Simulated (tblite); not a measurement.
A geometry optimisation, step by step.

Species: C2H11B3NP.
Bonds: B1–N2, N2–B3, B3–P4, P4–B5, B5–C6, B5–C7. Hydrogens: H8, H9 on B1; H10 on N2; H11 on B3; H12 on P4; H13, H14, H15 on C6; H16, H17, H18 on C7.

Computed with GFN2-xTB (tblite), gas phase: L-BFGS steps from a force-field or distance-geometry start until the largest atomic force falls under 0.01 eV/Å. 6 of its 166 geometries are shown.

Step 0: E = -516.4760 eV, largest atomic force 3.585 eV/Å
```
atom  x, y, z in Å  |  force x, y, z in eV/Å
B1      3.702    0.163    0.198   -0.890  -1.265  -0.233
N2      2.355   -0.382   -0.258   -0.167   1.118   3.230
B3      1.470   -0.809    0.889    1.557  -1.129  -3.025
P4     -0.353   -1.358    0.586    0.083  -0.605   0.302
B5     -1.552   -0.016    0.029   -0.467  -0.345  -0.066
C6     -1.193    1.336   -0.692    0.277   0.857   0.443
C7     -3.059   -0.158    0.551    0.387  -0.466  -1.014
H8      4.639   -0.521   -0.010   -0.110   0.119  -0.110
H9      3.839    1.073    0.929   -0.271   0.139  -0.328
H10     1.919    0.176   -0.976   -0.124  -0.189  -0.045
H11     2.004   -1.454    1.739   -0.099   0.755  -0.094
H12    -0.300   -2.551   -0.233   -0.062   1.314   0.621
H13    -0.210    1.268   -1.184   -0.380   0.441   0.125
H14    -1.955    1.641   -1.437    0.535  -0.239   0.439
H15    -1.176    2.169    0.080    0.164  -0.794  -0.946
H16    -3.330   -1.233    0.633   -0.115   0.837   0.177
H17    -3.719    0.342   -0.193    0.067  -0.323   1.003
H18    -3.089    0.318    1.542   -0.385  -0.225  -0.482
```

Step 33: E = -518.1997 eV, largest atomic force 0.780 eV/Å
```
atom  x, y, z in Å  |  force x, y, z in eV/Å
B1      3.446    0.161   -0.067   -0.017   0.517   0.326
N2      2.072   -0.037    0.154    0.442  -0.615   0.186
B3      1.486   -1.091    0.874    0.224  -0.056   0.102
P4     -0.392   -1.260    1.142    0.517  -0.460  -0.123
B5     -1.415    0.050    0.253   -0.411   0.062  -0.257
C6     -0.895    1.360   -0.477    0.009   0.051  -0.250
C7     -2.981   -0.259    0.274   -0.131  -0.173  -0.155
H8      4.181   -0.725    0.153    0.050   0.244  -0.108
H9      3.719    1.286   -0.316    0.370  -0.376  -0.251
H10     1.479    0.679   -0.199   -0.409   0.490  -0.032
H11     2.268   -1.835    1.372   -0.530  -0.026  -0.193
H12    -0.482   -2.337    0.245   -0.345   0.253   0.474
H13     0.052    1.238   -0.989    0.220  -0.137   0.012
H14    -1.569    1.625   -1.283   -0.410   0.165   0.005
H15    -0.780    2.250    0.138   -0.131  -0.093   0.227
H16    -3.157   -1.335    0.229    0.018  -0.046   0.015
H17    -3.589    0.185   -0.518    0.273   0.111   0.025
H18    -3.453    0.050    1.211    0.262   0.088  -0.002
```

Step 66: E = -518.8810 eV, largest atomic force 0.152 eV/Å
```
atom  x, y, z in Å  |  force x, y, z in eV/Å
B1      3.546    0.229   -0.039   -0.080  -0.060   0.045
N2      2.188    0.028    0.256   -0.073   0.077  -0.093
B3      1.514   -1.142    0.695    0.041  -0.079   0.094
P4     -0.284   -1.060    1.065    0.039   0.141   0.040
B5     -1.440   -0.001    0.123   -0.139  -0.014   0.015
C6     -0.955    1.377   -0.504    0.000  -0.027   0.020
C7     -2.986   -0.358    0.121   -0.120  -0.012  -0.004
H8      4.288   -0.667    0.078    0.006   0.013   0.004
H9      3.896    1.289   -0.395    0.032   0.006  -0.019
H10     1.583    0.831    0.115    0.094  -0.028   0.060
H11     2.127   -2.109    0.938   -0.005  -0.001  -0.068
H12    -0.816   -2.312    1.240    0.009  -0.034  -0.030
H13    -0.046    1.270   -1.097   -0.067   0.032  -0.068
H14    -1.713    1.838   -1.134    0.051  -0.013  -0.017
H15    -0.726    2.097    0.283    0.011   0.004   0.033
H16    -3.202   -1.425    0.099    0.077  -0.023   0.040
H17    -3.551    0.099   -0.689    0.086   0.038  -0.069
H18    -3.434    0.023    1.041    0.040  -0.021   0.019
```

Step 99: E = -518.9286 eV, largest atomic force 0.046 eV/Å
```
atom  x, y, z in Å  |  force x, y, z in eV/Å
B1      3.482    0.167   -0.097    0.016   0.001  -0.015
N2      2.143    0.102    0.316   -0.014   0.012   0.000
B3      1.410   -1.044    0.717    0.012   0.006   0.003
P4     -0.307   -0.853    1.388    0.018   0.012   0.016
B5     -1.421    0.057    0.225    0.001   0.014  -0.016
C6     -0.944    1.412   -0.450    0.008   0.018  -0.001
C7     -2.897   -0.469    0.022   -0.013   0.002  -0.019
H8      4.097   -0.825   -0.151    0.022   0.014  -0.020
H9      3.950    1.206   -0.373   -0.002  -0.006  -0.006
H10     1.644    0.983    0.359    0.021  -0.035   0.015
H11     1.935   -2.089    0.695   -0.014  -0.001   0.032
H12    -0.820   -2.131    1.435   -0.004  -0.013  -0.002
H13    -0.164    1.218   -1.190   -0.036   0.018   0.023
H14    -1.745    1.939   -0.966    0.008  -0.021   0.015
H15    -0.518    2.107    0.275   -0.010  -0.030  -0.011
H16    -2.979   -1.554    0.057   -0.008  -0.002   0.009
H17    -3.356   -0.128   -0.903    0.006   0.009  -0.013
H18    -3.518   -0.090    0.836   -0.011   0.003  -0.008
```

Step 132: E = -518.9384 eV, largest atomic force 0.034 eV/Å
```
atom  x, y, z in Å  |  force x, y, z in eV/Å
B1      3.423    0.134   -0.197    0.032  -0.008   0.010
N2      2.136    0.106    0.362    0.002  -0.014  -0.006
B3      1.408   -1.020    0.821   -0.011   0.002   0.002
P4     -0.315   -0.815    1.482   -0.007  -0.011   0.009
B5     -1.399    0.057    0.259    0.008  -0.001  -0.003
C6     -0.952    1.443   -0.365   -0.001   0.010   0.008
C7     -2.837   -0.506   -0.077   -0.015  -0.005   0.007
H8      4.003   -0.872   -0.326    0.016  -0.004   0.000
H9      3.885    1.159   -0.522    0.006   0.024  -0.021
H10     1.665    0.998    0.436   -0.019  -0.003  -0.002
H11     1.930   -2.067    0.842   -0.017   0.007  -0.001
H12    -0.811   -2.101    1.528   -0.010  -0.005  -0.003
H13    -0.244    1.284   -1.181    0.008  -0.008  -0.007
H14    -1.790    1.998   -0.783    0.010   0.030  -0.004
H15    -0.456    2.092    0.356   -0.004   0.015   0.008
H16    -2.936   -1.582    0.057   -0.001  -0.013   0.000
H17    -3.154   -0.259   -1.088    0.005  -0.020   0.005
H18    -3.564   -0.043    0.592    0.000   0.002  -0.001
```

Step 165: E = -518.9423 eV, largest atomic force 0.009 eV/Å
```
atom  x, y, z in Å  |  force x, y, z in eV/Å
B1      3.432    0.117   -0.211    0.001  -0.001  -0.002
N2      2.131    0.081    0.316    0.002  -0.003   0.002
B3      1.413   -1.032    0.820   -0.007   0.004   0.004
P4     -0.310   -0.820    1.478   -0.001   0.005  -0.001
B5     -1.399    0.069    0.273   -0.006   0.006  -0.001
C6     -0.974    1.483   -0.308    0.005   0.000   0.001
C7     -2.820   -0.519   -0.094    0.005  -0.002   0.002
H8      4.052   -0.873   -0.255    0.001  -0.002  -0.001
H9      3.863    1.135   -0.601    0.008   0.003  -0.001
H10     1.634    0.963    0.329   -0.004   0.004  -0.001
H11     1.939   -2.075    0.881    0.002   0.003  -0.003
H12    -0.816   -2.103    1.519    0.004  -0.004  -0.002
H13    -0.269    1.360   -1.133    0.002  -0.004   0.000
H14    -1.817    2.046   -0.704    0.000  -0.007   0.002
H15    -0.482    2.113    0.432    0.004  -0.001   0.005
H16    -2.941   -1.573    0.152   -0.009   0.001   0.000
H17    -3.050   -0.392   -1.151   -0.006  -0.001   0.005
H18    -3.593    0.025    0.451   -0.002  -0.001  -0.009
```

**Question.** Summarise the path.

**Answer.** The energy falls by 56.87 kcal/mol from step 0 to step 165; nine tenths of that is first reached at step 45. It rises by more than 0.2 meV at step 38. The largest force goes from 3.585 to 0.009 eV/Å. Among the bonds B1–N2 changes most, from 1.523 to 1.404 Å; the atoms move by 1.002 Å rms after alignment.

**Question.** Follow the three bonds and two angles with the largest change from start to end.

**Answer.** 
```csv
step,E above end (kcal/mol),largest force (eV/Å),B1–N2 (Å),N2–B3 (Å),B3–P4 (Å),B1–N2–B3 (°),B5–P4–H12 (°)
0,56.87,3.585,1.523,1.510,1.928,113.1,116.3
7,33.53,0.332,1.463,1.382,1.910,121.3,107.8
14,31.69,0.220,1.450,1.383,1.932,120.8,98.3
22,29.21,0.585,1.445,1.390,1.959,118.0,89.2
29,22.62,0.705,1.418,1.400,1.932,122.0,91.3
36,11.94,0.536,1.403,1.401,1.865,128.2,103.2
43,6.48,0.395,1.401,1.418,1.851,126.3,104.3
50,3.65,0.302,1.404,1.421,1.846,128.3,106.5
57,2.06,0.158,1.400,1.420,1.835,129.5,110.3
65,1.50,0.137,1.404,1.421,1.836,129.9,110.9
72,0.97,0.147,1.404,1.422,1.851,129.7,107.3
79,0.69,0.061,1.404,1.419,1.853,129.5,106.4
86,0.50,0.063,1.404,1.418,1.855,129.3,105.2
93,0.38,0.097,1.404,1.418,1.854,128.4,104.8
100,0.31,0.049,1.403,1.418,1.853,127.8,104.6
108,0.21,0.043,1.405,1.419,1.856,128.5,104.2
115,0.18,0.020,1.404,1.418,1.856,128.5,104.2
122,0.14,0.042,1.404,1.418,1.858,128.4,104.5
129,0.10,0.031,1.404,1.418,1.856,128.1,104.6
136,0.05,0.043,1.403,1.418,1.857,128.5,104.6
143,0.04,0.016,1.403,1.418,1.857,128.7,104.5
151,0.03,0.021,1.404,1.418,1.857,128.8,104.7
158,0.01,0.023,1.403,1.417,1.856,128.7,104.6
165,0.00,0.009,1.404,1.418,1.856,128.5,104.5
```

The cost below is that of the whole relaxation. On Arm Neoverse V2, one thread, shared host with 192 logical CPUs at a one-minute load of 79, this took 0.93 s wall.
